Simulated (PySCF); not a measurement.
Species: C₇H₁₀S₂Si.
SMILES with atom numbers: `[CH3:1][S:2][c:3]1[cH:4][cH:5][c:6]([S:7][SiH3:8])[cH:9][cH:10]1` (hydrogens: H11, H12, H13 on C1; H14 on C4; H15 on C5; H16, H17, H18 on Si8; H19 on C9; H20 on C10)

Cartesian coordinates in Å at the PBE0-D3(BJ)/def2-SVP level; atoms count from 1:
```xyz
20
C7H10S2Si angstrom
C      3.6953    0.8774   -0.6023
S      3.2046   -0.8305   -0.3329
C      1.4463   -0.7423   -0.3005
C      0.7049    0.4372   -0.4101
C     -0.6885    0.4039   -0.3686
C     -1.3753   -0.8007   -0.2100
S     -3.1421   -0.9695   -0.1447
Si    -3.8750    1.0443   -0.1058
C     -0.6302   -1.9847   -0.1002
C      0.7545   -1.9550   -0.1475
H      3.3972    1.5271    0.2340
H      3.2945    1.2713   -1.5480
H      4.7922    0.8648   -0.6632
H      1.1992    1.4018   -0.5302
H     -1.2275    1.3493   -0.4667
H     -3.3501    1.8062    1.0665
H     -3.5443    1.7977   -1.3529
H     -5.3493    0.8622    0.0040
H     -1.1471   -2.9395    0.0234
H      1.3149   -2.8899   -0.0633
```

The calculation used PySCF 2.14.0, PBE0-D3(BJ)/def2-SVP geometry optimisation, gas phase.

Masses are those of the commonest isotopes; rigid-rotor values at the optimised geometry. The values belong to one conformer with, in the numbering `[CH3:1][S:2][c:3]1[cH:4][cH:5][c:6]([S:7][SiH3:8])[cH:9][cH:10]1`, C1–S2–C3–C4 -2°, C5–C6–S7–Si8 -7°.

Problem. What are A, B and C (MHz)?

Solution. Ia = 210.96, Ib = 1398.75, Ic = 1599.10 u·Å²; 505379 MHz·u·Å²/I gives A = 2396, B = 361.3, C = 316.0 MHz.

Problem. What kind of rotor is it?

Solution. A near-prolate asymmetric top: κ = (2 × 361.3 − 2396 − 316.0)/(2396 − 316.0) = -0.96.

Problem. What does the inertial defect say?

Solution. Not planar: Δ = Ic − Ia − Ib = -10.61 u·Å². For a rigid frame Δ = −2 Σ m c², so Σ m c² = 5.31 u·Å² lies off the ab plane: 4.68 from hydrogen and 0.63 from heavier atoms. The atom farthest from that plane is 1.33 Å away.

Problem. Give the other two planar moments, Paa and Pbb, and the rms extents of the mass along the axes.

Solution. Paa = Σ m a² = (Ib + Ic − Ia)/2 = 1393.45 and Pbb = Σ m b² = (Ia + Ic − Ib)/2 = 205.66 u·Å². With the mass M = 186.00 u, the rms extents √(P/M) along a, b and c are 2.74, 1.05, 0.17 Å.

Problem. Which lines would a microwave search look for?

Solution. The dipole components are |μa| = 0.80 D, |μb| = 2.21 D, |μc| = 0.01 D. The squared components, which scale the intensities, stand as 0.13 : 1.00 : 0.00 (a : b : c). Some lines, for components of 0.1 D or more:

```json
{"type": "a", "branch": "R", "J(Ka,Kc)": "1(0,1) ← 0(0,0)", "MHz": "677", "lower level (cm⁻¹)": "0.000"}
{"type": "b", "branch": "R", "J(Ka,Kc)": "4(0,4) ← 3(1,3)", "MHz": "778", "lower level (cm⁻¹)": "0.200"}
{"type": "a", "branch": "R", "J(Ka,Kc)": "2(0,2) ← 1(0,1)", "MHz": "1354", "lower level (cm⁻¹)": "0.023"}
{"type": "a", "branch": "R", "J(Ka,Kc)": "3(0,3) ← 2(0,2)", "MHz": "2029", "lower level (cm⁻¹)": "0.068"}
{"type": "a", "branch": "R", "J(Ka,Kc)": "3(2,2) ← 2(2,1)", "MHz": "2032", "lower level (cm⁻¹)": "0.342"}
{"type": "b", "branch": "Q", "J(Ka,Kc)": "1(1,0) ← 1(0,1)", "MHz": "2080", "lower level (cm⁻¹)": "0.023"}
{"type": "a", "branch": "R", "J(Ka,Kc)": "3(1,2) ← 2(1,1)", "MHz": "2099", "lower level (cm⁻¹)": "0.139"}
{"type": "a", "branch": "R", "J(Ka,Kc)": "4(1,4) ← 3(1,3)", "MHz": "2617", "lower level (cm⁻¹)": "0.200"}
{"type": "a", "branch": "R", "J(Ka,Kc)": "4(3,1) ← 3(3,0)", "MHz": "2711", "lower level (cm⁻¹)": "0.753"}
{"type": "b", "branch": "R", "J(Ka,Kc)": "2(1,2) ← 1(0,1)", "MHz": "3344", "lower level (cm⁻¹)": "0.023"}
{"type": "b", "branch": "R", "J(Ka,Kc)": "3(1,3) ← 2(0,2)", "MHz": "3953", "lower level (cm⁻¹)": "0.068"}
{"type": "b", "branch": "Q", "J(Ka,Kc)": "3(2,1) ← 3(1,2)", "MHz": "6039", "lower level (cm⁻¹)": "0.209"}
{"type": "b", "branch": "Q", "J(Ka,Kc)": "2(2,0) ← 2(1,1)", "MHz": "6104", "lower level (cm⁻¹)": "0.139"}
{"type": "b", "branch": "Q", "J(Ka,Kc)": "2(2,1) ← 2(1,2)", "MHz": "6239", "lower level (cm⁻¹)": "0.134"}
{"type": "b", "branch": "Q", "J(Ka,Kc)": "4(2,3) ← 4(1,4)", "MHz": "6398", "lower level (cm⁻¹)": "0.287"}
{"type": "b", "branch": "R", "J(Ka,Kc)": "2(2,1) ← 1(1,0)", "MHz": "7503", "lower level (cm⁻¹)": "0.092"}
{"type": "b", "branch": "R", "J(Ka,Kc)": "2(2,0) ← 1(1,1)", "MHz": "7549", "lower level (cm⁻¹)": "0.090"}
{"type": "b", "branch": "R", "J(Ka,Kc)": "3(2,2) ← 2(1,1)", "MHz": "8135", "lower level (cm⁻¹)": "0.139"}
{"type": "b", "branch": "R", "J(Ka,Kc)": "3(2,1) ← 2(1,2)", "MHz": "8274", "lower level (cm⁻¹)": "0.134"}
{"type": "b", "branch": "R", "J(Ka,Kc)": "4(2,2) ← 3(1,3)", "MHz": "9027", "lower level (cm⁻¹)": "0.200"}
{"type": "b", "branch": "Q", "J(Ka,Kc)": "4(3,1) ← 4(2,2)", "MHz": "10276", "lower level (cm⁻¹)": "0.501"}
{"type": "b", "branch": "Q", "J(Ka,Kc)": "3(3,0) ← 3(2,1)", "MHz": "10281", "lower level (cm⁻¹)": "0.410"}
{"type": "b", "branch": "Q", "J(Ka,Kc)": "4(3,2) ← 4(2,3)", "MHz": "10287", "lower level (cm⁻¹)": "0.500"}
{"type": "b", "branch": "R", "J(Ka,Kc)": "3(3,1) ← 2(2,0)", "MHz": "12316", "lower level (cm⁻¹)": "0.342"}
{"type": "b", "branch": "R", "J(Ka,Kc)": "4(3,2) ← 3(2,1)", "MHz": "12992", "lower level (cm⁻¹)": "0.410"}
{"type": "b", "branch": "Q", "J(Ka,Kc)": "4(4,0) ← 4(3,1)", "MHz": "14397", "lower level (cm⁻¹)": "0.843"}
{"type": "b", "branch": "Q", "J(Ka,Kc)": "4(4,1) ← 4(3,2)", "MHz": "14397", "lower level (cm⁻¹)": "0.843"}
```

Stationary, but not proved a minimum. Zero-point vibration and centrifugal distortion are left out. A rigid rotor knows nothing of internal rotation, which can split or shift real lines.

On Arm Neoverse V1, one thread, no GPU, on a shared host, this took 2.5 min. That covers the optimisation of the geometry.
